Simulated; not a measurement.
Two members of one family (Onium cations), computed with an electronic-structure code in the gas phase. The two geometries come from different levels. A dash marks a value that wasn't run or was left out as unsound. The structures are stationary points that may keep the symmetry of their start. Remarks come from the PBE and PBE0 runs and from stability tests at other levels; not every state was tested. HOMO above LUMO (over both spins in singlets and doublets, within one spin in higher multiplets; at PBE or PBE0), or a gap under 0.15 eV within one spin, warns that the state may not be the lowest or that an electron is smeared out.

First: methyldiphenylsulfonium (singlet, charge 1, PBE0-D4/def2-SVP geometry).

```xyz
27

C    -0.411   -1.971    1.745
S     0.130   -1.518    0.092
C    -1.241   -0.577   -0.548
C    -1.494    0.730   -0.130
C    -2.595    1.391   -0.662
C    -3.418    0.751   -1.593
C    -3.143   -0.552   -2.004
C    -2.041   -1.228   -1.487
C     1.447   -0.348    0.330
C     2.274   -0.160   -0.779
C     3.319    0.753   -0.687
C     3.537    1.449    0.502
C     2.711    1.238    1.605
C     1.652    0.336    1.530
H    -0.777   -1.094    2.292
H     0.437   -2.449    2.256
H    -1.223   -2.697    1.607
H    -0.837    1.234    0.583
H    -2.811    2.416   -0.354
H    -4.279    1.280   -2.007
H    -3.783   -1.044   -2.738
H    -1.809   -2.245   -1.814
H     2.108   -0.719   -1.703
H     3.974    0.912   -1.547
H     4.365    2.158    0.572
H     2.890    1.777    2.538
H     1.017    0.178    2.402
```

| level | HOMO (eV) | LUMO (eV) | gap (eV) | vertical EA (eV) | vertical triplet (eV) |
| --- | --- | --- | --- | --- | --- |
| PBE-D4/def2-SVP | -10.22 | -5.95 | 4.27 | 3.90 | 4.00 |
| r2SCAN-D4/def2-TZVP | -10.37 | -5.89 | 4.47 | – | – |
| B3LYP-D4/6-31G | -10.81 | -4.79 | 6.02 | – | – |
| PBE0-D4/def2-SVP | -11.22 | -5.11 | 6.11 | 3.72 | 4.05 |
| PBE0-D4/def2-TZVP | -11.16 | -5.17 | 5.99 | – | – |

Second: phenacyltetrahydrothiophenium (singlet, charge 1, PBE-D4/def2-SVP geometry).

```xyz
29

O    -1.0233    1.6655    0.0394
C    -0.6737    0.6634   -0.5897
C     0.7389    0.1300   -0.2888
S     1.4848    1.3868    0.8136
C     3.0435    0.5235    1.3426
C     2.6845   -0.2757    2.5964
C     1.7274    0.6082    3.4047
C     0.6392    1.0977    2.4462
C    -1.5064   -0.0344   -1.5779
C    -2.7943    0.4902   -1.8486
C    -3.6221   -0.1382   -2.7805
C    -3.1776   -1.2952   -3.4478
C    -1.9018   -1.8242   -3.1853
C    -1.0660   -1.1979   -2.2552
H     1.3842    0.0809   -1.1902
H     0.7388   -0.8634    0.2045
H     3.4297   -0.0621    0.4873
H     3.7539    1.3481    1.5520
H     2.1982   -1.2352    2.3199
H     3.6020   -0.5310    3.1631
H     2.2744    1.4713    3.8374
H     1.2608    0.0640    4.2499
H    -0.1519    0.3492    2.2531
H     0.1557    2.0547    2.7156
H    -3.1170    1.3954   -1.3128
H    -4.6206    0.2706   -2.9938
H    -3.8313   -1.7880   -4.1836
H    -1.5597   -2.7288   -3.7100
H    -0.0704   -1.6254   -2.0618
```

Q: What does the change do? Estimate second minus first.

A: 
```tsv
level	Δ HOMO (eV)	Δ LUMO (eV)	Δ gap (eV)	Δ vertical EA (eV)	Δ vertical triplet (eV)
PBE-D4/def2-SVP	0.59	-0.34	-0.92	-0.03	-0.77
r2SCAN-D4/def2-TZVP	0.54	-0.33	-0.87	–	–
B3LYP-D4/6-31G	0.62	-0.62	-1.24	–	–
PBE0-D4/def2-SVP	0.61	-0.31	-0.92	0.13	-0.76
PBE0-D4/def2-TZVP	0.56	-0.28	-0.84	–	–
```

Remarks: gap within one spin near zero at PBE or PBE0 (neutral doublet), gap within one spin near zero at PBE or PBE0 (triplet).

Wall time of the runs: B3LYP-D4/6-31G single point (2 runs, 27 to 29 atoms), 6 to 14 s each; PBE-D4/def2-SVP single point (6 runs, 27 to 29 atoms), 7 to 28 s each; PBE0-D4/def2-SVP single point (6 runs, 27 to 29 atoms), 14 to 51 s each; r2SCAN-D4/def2-TZVP single point (2 runs, 27 to 29 atoms), 30 to 50 s each; PBE-D4/def2-SVP relaxation (29 atoms), 42 s; PBE0-D4/def2-TZVP single point (2 runs, 27 to 29 atoms), 59 to 61 s each; PBE0-D4/def2-SVP relaxation (27 atoms), 8.9 min. They ran on 4 threads of Arm Neoverse V1 or Intel Xeon at 2.5 GHz. Launch command: `dft run in.yaml --threads 4 --pin off --events-out ev --progress --plain --max-ram 6963MiB`. The times give a sense of scale, and aren't a controlled comparison. The hosts were shared, and the program was a development build.
